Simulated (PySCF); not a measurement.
PySCF input file for C4H16Al2N2, SMILES [CH3][Al-]1([CH3])[NH2+][Al-]([CH3])([CH3])[NH2+]1, CAM-B3LYP/def2-SVP. Geometry optimised at r2SCAN-D4/def2-SVP.

```python
import numpy as np
from pyscf import gto, scf, dft, lo
from pyscf.data import radii
from pyscf.prop.polarizability import rks as pol

mol = gto.M(
    atom='''
    C    -0.00000000    1.73594527   -2.35225795
    Al   -0.00000000    0.00000000   -1.42657329
    C    -0.00000000   -1.73594526   -2.35225796
    N    -1.36688274   -0.00000001    0.00000000
    Al    0.00000000   -0.00000000    1.42657329
    C     0.00000000    1.73594526    2.35225796
    C     0.00000000   -1.73594527    2.35225795
    N     1.36688274    0.00000001   -0.00000000
    H    -0.88268586    1.86293031   -3.00463886
    H     0.88268586    1.86293032   -3.00463887
    H    -0.00000000    2.59308614   -1.65406747
    H     0.00000000   -2.59308614   -1.65406748
    H    -0.88268586   -1.86293031   -3.00463887
    H     0.88268586   -1.86293031   -3.00463887
    H    -1.98289798    0.81638889    0.00000000
    H    -1.98289798   -0.81638889   -0.00000000
    H    -0.00000000    2.59308614    1.65406748
    H     0.88268586    1.86293031    3.00463887
    H    -0.88268586    1.86293031    3.00463887
    H     0.88268586   -1.86293031    3.00463886
    H    -0.88268586   -1.86293032    3.00463887
    H     0.00000000   -2.59308614    1.65406747
    H     1.98289798    0.81638889    0.00000000
    H     1.98289798   -0.81638889   -0.00000000
    ''',
    basis='def2-SVP',
    charge=0,
    spin=0,
    symmetry=True,
    max_memory=1600,
    verbose=4,
)
mf = dft.RKS(mol, xc='cam-b3lyp').density_fit(auxbasis='def2-universal-jkfit')
mf.grids.level = 3
mf.conv_tol = 1e-10
mf.max_cycle = 100
mf.kernel()
mf.analyze()

# [left out here: the lines that compute and print the populations, bond orders and multipoles]
```

It prints:

```
[...]
MO #176 (B3u #22), energy= 2.53106094141276 occ= 0
MO #177 (Ag #35), energy= 2.5506695257187 occ= 0
MO #178 (B2u #27), energy= 2.55280100525596 occ= 0
MO #179 (B1u #30), energy= 2.64340584124979 occ= 0
MO #180 (B3g #23), energy= 2.64962363342419 occ= 0
MO #181 (Au #12), energy= 2.65091494962798 occ= 0
MO #182 (B2g #17), energy= 2.67803879191806 occ= 0
MO #183 (Ag #36), energy= 2.74480663666303 occ= 0
MO #184 (B3g #24), energy= 2.75393658877914 occ= 0
MO #185 (B2u #28), energy= 2.75683326437281 occ= 0
MO #186 (B1u #31), energy= 2.76237786823243 occ= 0
MO #187 (B3u #23), energy= 2.80408556713496 occ= 0
MO #188 (Ag #37), energy= 2.82175688073407 occ= 0
MO #189 (Ag #38), energy= 3.00344028497381 occ= 0
MO #190 (Au #13), energy= 3.01041009022838 occ= 0
MO #191 (B2g #18), energy= 3.01854961713299 occ= 0
MO #192 (B3u #24), energy= 3.01914069620128 occ= 0
MO #193 (B1g #17), energy= 3.02771901187308 occ= 0
MO #194 (B2u #29), energy= 3.03333227876138 occ= 0
MO #195 (B1u #32), energy= 3.0433644706116 occ= 0
MO #196 (B3g #25), energy= 3.05462340411174 occ= 0
MO #197 (B3u #25), energy= 3.11639255290279 occ= 0
MO #198 (Ag #39), energy= 3.11911936580383 occ= 0
MO #199 (B1g #18), energy= 3.44658690466301 occ= 0
MO #200 (B2u #30), energy= 3.46912035715866 occ= 0
 ** Mulliken pop on meta-lowdin orthogonal AOs  **
 ** Mulliken pop  **
pop of  0 C 1s            1.99985
pop of  0 C 2s            1.06225
pop of  0 C 3s            0.00254
pop of  0 C 2px           1.09687
pop of  0 C 2py           1.28053
pop of  0 C 2pz           1.15002
pop of  0 C 3px           0.00151
pop of  0 C 3py           0.00218
pop of  0 C 3pz           0.00208
pop of  0 C 3dxy          0.00005
pop of  0 C 3dyz          0.00078
pop of  0 C 3dz^2         0.00003
pop of  0 C 3dxz          0.00123
pop of  0 C 3dx2-y2       0.00087
pop of  1 Al 1s           1.99998
pop of  1 Al 2s           1.99968
pop of  1 Al 3s           0.78815
pop of  1 Al 4s           0.00574
pop of  1 Al 2px          1.99977
pop of  1 Al 2py          1.99980
pop of  1 Al 2pz          1.99976
pop of  1 Al 3px          0.35109
pop of  1 Al 3py          0.57118
pop of  1 Al 3pz          0.42248
pop of  1 Al 4px          0.00308
pop of  1 Al 4py          0.00557
pop of  1 Al 4pz          0.00492
pop of  1 Al 3dxy         0.00109
pop of  1 Al 3dyz         0.00633
pop of  1 Al 3dz^2        0.00365
pop of  1 Al 3dxz         0.00959
pop of  1 Al 3dx2-y2      0.00861
pop of  2 C 1s            1.99985
pop of  2 C 2s            1.06225
pop of  2 C 3s            0.00254
pop of  2 C 2px           1.09687
pop of  2 C 2py           1.28053
pop of  2 C 2pz           1.15002
pop of  2 C 3px           0.00151
pop of  2 C 3py           0.00218
pop of  2 C 3pz           0.00208
pop of  2 C 3dxy          0.00005
pop of  2 C 3dyz          0.00078
pop of  2 C 3dz^2         0.00003
pop of  2 C 3dxz          0.00123
pop of  2 C 3dx2-y2       0.00087
pop of  3 N 1s            1.99989
pop of  3 N 2s            1.33461
pop of  3 N 3s            0.00432
pop of  3 N 2px           1.41421
pop of  3 N 2py           1.22326
pop of  3 N 2pz           1.64655
pop of  3 N 3px           0.00316
pop of  3 N 3py           0.00123
pop of  3 N 3pz           0.00658
pop of  3 N 3dxy          0.00191
pop of  3 N 3dyz          0.00002
pop of  3 N 3dz^2         0.00101
pop of  3 N 3dxz          0.00002
pop of  3 N 3dx2-y2       0.00012
pop of  4 Al 1s           1.99998
pop of  4 Al 2s           1.99968
pop of  4 Al 3s           0.78815
pop of  4 Al 4s           0.00574
pop of  4 Al 2px          1.99977
pop of  4 Al 2py          1.99980
pop of  4 Al 2pz          1.99976
pop of  4 Al 3px          0.35109
pop of  4 Al 3py          0.57118
pop of  4 Al 3pz          0.42248
pop of  4 Al 4px          0.00308
pop of  4 Al 4py          0.00557
pop of  4 Al 4pz          0.00492
pop of  4 Al 3dxy         0.00109
pop of  4 Al 3dyz         0.00633
pop of  4 Al 3dz^2        0.00365
pop of  4 Al 3dxz         0.00959
pop of  4 Al 3dx2-y2      0.00861
pop of  5 C 1s            1.99985
pop of  5 C 2s            1.06225
pop of  5 C 3s            0.00254
pop of  5 C 2px           1.09687
pop of  5 C 2py           1.28053
pop of  5 C 2pz           1.15002
pop of  5 C 3px           0.00151
pop of  5 C 3py           0.00218
pop of  5 C 3pz           0.00208
pop of  5 C 3dxy          0.00005
pop of  5 C 3dyz          0.00078
pop of  5 C 3dz^2         0.00003
pop of  5 C 3dxz          0.00123
pop of  5 C 3dx2-y2       0.00087
pop of  6 C 1s            1.99985
pop of  6 C 2s            1.06225
pop of  6 C 3s            0.00254
pop of  6 C 2px           1.09687
pop of  6 C 2py           1.28053
pop of  6 C 2pz           1.15002
pop of  6 C 3px           0.00151
pop of  6 C 3py           0.00218
pop of  6 C 3pz           0.00208
pop of  6 C 3dxy          0.00005
pop of  6 C 3dyz          0.00078
pop of  6 C 3dz^2         0.00003
pop of  6 C 3dxz          0.00123
pop of  6 C 3dx2-y2       0.00087
pop of  7 N 1s            1.99989
pop of  7 N 2s            1.33461
pop of  7 N 3s            0.00432
pop of  7 N 2px           1.41421
pop of  7 N 2py           1.22326
pop of  7 N 2pz           1.64655
pop of  7 N 3px           0.00316
pop of  7 N 3py           0.00123
pop of  7 N 3pz           0.00658
pop of  7 N 3dxy          0.00191
pop of  7 N 3dyz          0.00002
pop of  7 N 3dz^2         0.00101
pop of  7 N 3dxz          0.00002
pop of  7 N 3dx2-y2       0.00012
pop of  8 H 1s            0.89666
pop of  8 H 2s            0.00489
pop of  8 H 2px           0.00055
pop of  8 H 2py           0.00020
pop of  8 H 2pz           0.00039
pop of  9 H 1s            0.89666
pop of  9 H 2s            0.00489
pop of  9 H 2px           0.00055
pop of  9 H 2py           0.00020
pop of  9 H 2pz           0.00039
pop of  10 H 1s           0.90268
pop of  10 H 2s           0.00518
pop of  10 H 2px          0.00005
pop of  10 H 2py          0.00074
pop of  10 H 2pz          0.00038
pop of  11 H 1s           0.90268
pop of  11 H 2s           0.00518
pop of  11 H 2px          0.00005
pop of  11 H 2py          0.00074
pop of  11 H 2pz          0.00038
pop of  12 H 1s           0.89666
pop of  12 H 2s           0.00489
pop of  12 H 2px          0.00055
pop of  12 H 2py          0.00020
pop of  12 H 2pz          0.00039
pop of  13 H 1s           0.89666
pop of  13 H 2s           0.00489
pop of  13 H 2px          0.00055
pop of  13 H 2py          0.00020
pop of  13 H 2pz          0.00039
pop of  14 H 1s           0.76644
pop of  14 H 2s           0.00720
pop of  14 H 2px          0.00062
pop of  14 H 2py          0.00085
pop of  14 H 2pz          0.00104
pop of  15 H 1s           0.76644
pop of  15 H 2s           0.00720
pop of  15 H 2px          0.00062
pop of  15 H 2py          0.00085
pop of  15 H 2pz          0.00104
pop of  16 H 1s           0.90268
pop of  16 H 2s           0.00518
pop of  16 H 2px          0.00005
pop of  16 H 2py          0.00074
pop of  16 H 2pz          0.00038
pop of  17 H 1s           0.89666
pop of  17 H 2s           0.00489
pop of  17 H 2px          0.00055
pop of  17 H 2py          0.00020
pop of  17 H 2pz          0.00039
pop of  18 H 1s           0.89666
pop of  18 H 2s           0.00489
pop of  18 H 2px          0.00055
pop of  18 H 2py          0.00020
pop of  18 H 2pz          0.00039
pop of  19 H 1s           0.89666
pop of  19 H 2s           0.00489
pop of  19 H 2px          0.00055
pop of  19 H 2py          0.00020
pop of  19 H 2pz          0.00039
pop of  20 H 1s           0.89666
pop of  20 H 2s           0.00489
pop of  20 H 2px          0.00055
pop of  20 H 2py          0.00020
pop of  20 H 2pz          0.00039
pop of  21 H 1s           0.90268
pop of  21 H 2s           0.00518
pop of  21 H 2px          0.00005
pop of  21 H 2py          0.00074
pop of  21 H 2pz          0.00038
pop of  22 H 1s           0.76644
pop of  22 H 2s           0.00720
pop of  22 H 2px          0.00062
pop of  22 H 2py          0.00085
pop of  22 H 2pz          0.00104
pop of  23 H 1s           0.76644
pop of  23 H 2s           0.00720
pop of  23 H 2px          0.00062
pop of  23 H 2py          0.00085
pop of  23 H 2pz          0.00104
 [note: PySCF takes these on meta-Lowdin orbitals]
 ** Mulliken atomic charges  **
charge of    0C =     -0.60077
charge of    1Al =      0.81954
charge of    2C =     -0.60077
charge of    3N =     -0.63689
charge of    4Al =      0.81954
charge of    5C =     -0.60077
charge of    6C =     -0.60077
charge of    7N =     -0.63689
charge of    8H =      0.09731
charge of    9H =      0.09731
charge of   10H =      0.09098
charge of   11H =      0.09098
charge of   12H =      0.09731
charge of   13H =      0.09731
charge of   14H =      0.22385
charge of   15H =      0.22385
charge of   16H =      0.09098
charge of   17H =      0.09731
charge of   18H =      0.09731
charge of   19H =      0.09731
charge of   20H =      0.09731
charge of   21H =      0.09098
charge of   22H =      0.22385
charge of   23H =      0.22385
Dipole moment(X, Y, Z, Debye):  0.00000,  0.00000,  0.00000
Mulliken charges [-0.3238  0.6706 -0.3238 -0.479   0.6706 -0.3238 -0.3238 -0.479   0.0268
  0.0268  0.0221  0.0221  0.0268  0.0268  0.1523  0.1523  0.0221  0.0268
  0.0268  0.0268  0.0268  0.0221  0.1523  0.1523] spin [0. 0. 0. 0. 0. 0. 0. 0. 0. 0. 0. 0. 0. 0. 0. 0. 0. 0. 0. 0. 0. 0. 0. 0.]
lowdin charges [-0.3286  0.4568 -0.3286 -0.158   0.4568 -0.3286 -0.3286 -0.158   0.0312
  0.0312  0.0275  0.0275  0.0312  0.0312  0.0892  0.0892  0.0275  0.0312
  0.0312  0.0312  0.0312  0.0275  0.0892  0.0892] spin [0. 0. 0. 0. 0. 0. 0. 0. 0. 0. 0. 0. 0. 0. 0. 0. 0. 0. 0. 0. 0. 0. 0. 0.]
meta_lowdin charges [-0.6008  0.8195 -0.6008 -0.6369  0.8195 -0.6008 -0.6008 -0.6369  0.0973
  0.0973  0.091   0.091   0.0973  0.0973  0.2238  0.2238  0.091   0.0973
  0.0973  0.0973  0.0973  0.091   0.2238  0.2238] spin [0. 0. 0. 0. 0. 0. 0. 0. 0. 0. 0. 0. 0. 0. 0. 0. 0. 0. 0. 0. 0. 0. 0. 0.]
IAO charges [-0.77    1.0381 -0.77   -0.7908  1.0381 -0.77   -0.77   -0.7908  0.1304
  0.1304  0.1243  0.1243  0.1304  0.1304  0.2612  0.2612  0.1243  0.1304
  0.1304  0.1304  0.1304  0.1243  0.2612  0.2612] spin [0. 0. 0. 0. 0. 0. 0. 0. 0. 0. 0. 0. 0. 0. 0. 0. 0. 0. 0. 0. 0. 0. 0. 0.]
bond order C1-Al2: Mayer 0.937, Wiberg (Lowdin) 0.936
bond order Al2-C3: Mayer 0.937, Wiberg (Lowdin) 0.936
bond order Al2-N4: Mayer 0.615, Wiberg (Lowdin) 0.719
bond order Al2-Al5: Mayer -0.010, Wiberg (Lowdin) 0.115
bond order N4-Al5: Mayer 0.615, Wiberg (Lowdin) 0.719
bond order Al5-C6: Mayer 0.937, Wiberg (Lowdin) 0.936
bond order Al5-C7: Mayer 0.937, Wiberg (Lowdin) 0.936
bond order Al2-N8: Mayer 0.615, Wiberg (Lowdin) 0.719
bond order Al5-N8: Mayer 0.615, Wiberg (Lowdin) 0.719
bond order C1-H9: Mayer 0.962, Wiberg (Lowdin) 0.970
bond order C1-H10: Mayer 0.962, Wiberg (Lowdin) 0.970
bond order C1-H11: Mayer 0.951, Wiberg (Lowdin) 0.970
bond order C3-H12: Mayer 0.951, Wiberg (Lowdin) 0.970
bond order C3-H13: Mayer 0.962, Wiberg (Lowdin) 0.970
bond order C3-H14: Mayer 0.962, Wiberg (Lowdin) 0.970
bond order N4-H15: Mayer 0.948, Wiberg (Lowdin) 1.012
bond order N4-H16: Mayer 0.948, Wiberg (Lowdin) 1.012
bond order C6-H17: Mayer 0.951, Wiberg (Lowdin) 0.970
bond order C6-H18: Mayer 0.962, Wiberg (Lowdin) 0.970
bond order C6-H19: Mayer 0.962, Wiberg (Lowdin) 0.970
bond order C7-H20: Mayer 0.962, Wiberg (Lowdin) 0.970
bond order C7-H21: Mayer 0.962, Wiberg (Lowdin) 0.970
bond order C7-H22: Mayer 0.951, Wiberg (Lowdin) 0.970
bond order N8-H23: Mayer 0.948, Wiberg (Lowdin) 1.012
bond order N8-H24: Mayer 0.948, Wiberg (Lowdin) 1.012
dipole / D [0. 0. 0.] traceless quadrupole (Buckingham) / D A [[ 17.6672  -0.      -0.    ]
 [ -0.      -5.6071   0.    ]
 [ -0.       0.     -12.0602]]
ESP charges [-0.6982  0.9261 -0.6982 -0.9427  0.9261 -0.6982 -0.6982 -0.9427  0.1181
  0.1181  0.132   0.132   0.1181  0.1181  0.3383  0.3383  0.132   0.1181
  0.1181  0.1181  0.1181  0.132   0.3383  0.3383]
Isotropic polarizability 98.571629376
Polarizability anisotropy 19.90712296
```

Self-consistency was reached.

Cost: very roughly 4 core-minutes.
